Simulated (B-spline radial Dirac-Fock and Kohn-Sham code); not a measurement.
Diagram lines of Rn⁶⁺

System: the Rn⁶⁺ ion, configuration [Xe] 4f14 5d10 6s2, inside a Watson sphere of charge -6 and radius 2.4 Å (a model of the Madelung potential; inside it an electron's potential energy is raised by 36.0 eV).

Input of the calculation (task.json; shells as n, l, electrons):

```json
{"items": [{
  "Z": 86,
  "q": 6,
  "cfg": [[1, 0, 2], [2, 0, 2], [2, 1, 6], [3, 0, 2], [3, 1, 6], [3, 2, 10], [4, 0, 2], [4, 1, 6], [4, 2, 10], [4, 3, 14], [5, 0, 2], [5, 1, 6], [5, 2, 10], [6, 0, 2]],
  "A": 222,
  "rrms": 5.6915,
  "watson": [-6, 2.4],
  "do": ["binding"]
}]}
```

Launch: `python xray_run.py task.json out`

These are calculated numbers from a radial atomic solver; the model is ΔSCF Dirac-Fock with Breit, self-energy and vacuum polarisation, finite nucleus, configuration average. A line energy is the difference of two single-hole energies; the list is a selection of electric-dipole transitions between resolved j subshells. Electron correlation is not included.

| line | energy (eV) | wavelength (Å) |
| --- | --- | --- |
| K-O3 | 98265.8 | 0.12617 |
| K-O2 | 98233.1 | 0.12621 |
| Kβ2' (K-N3) | 97596.0 | 0.12704 |
| Kβ2'' (K-N2) | 97438.6 | 0.12724 |
| Kβ1 (K-M3) | 94856.3 | 0.13071 |
| Kβ3 (K-M2) | 94235.3 | 0.13157 |
| Kα1 (K-L3) | 83781.3 | 0.14799 |
| Kα2 (K-L2) | 81062.4 | 0.15295 |
| Lγ4 (L1-O3) | 17928.3 | 0.69155 |
| L1-O2 | 17895.6 | 0.69282 |
| L2-P1 | 17323.4 | 0.71570 |
| Lγ6 (L2-O4) | 17284.5 | 0.71731 |
| Lγ3 (L1-N3) | 17258.5 | 0.71839 |
| L2-O1 | 17116.4 | 0.72436 |
| Lγ2 (L1-N2) | 17101.2 | 0.72500 |
| Lγ1 (L2-N4) | 16766.0 | 0.73950 |
| Lγ5 (L2-N1) | 16232.5 | 0.76380 |
| L3-P1 | 14604.5 | 0.84895 |
| Lβ5 (L3-O5) | 14570.1 | 0.85095 |
| L3-O4 | 14565.6 | 0.85121 |
| Lβ3 (L1-M3) | 14518.8 | 0.85396 |
| Lβ7 (L3-O1) | 14397.5 | 0.86115 |
| Lβ1 (L2-M4) | 14316.0 | 0.86606 |
| Lβ2 (L3-N5) | 14076.4 | 0.88080 |
| Lβ15 (L3-N4) | 14047.1 | 0.88263 |
| Lβ4 (L1-M2) | 13897.8 | 0.89211 |
| Lβ6 (L3-N1) | 13513.5 | 0.91748 |
| Lη (L2-M1) | 12847.5 | 0.96504 |
| Lα1 (L3-M5) | 11725.0 | 1.0574 |
| Lα2 (L3-M4) | 11597.0 | 1.0691 |
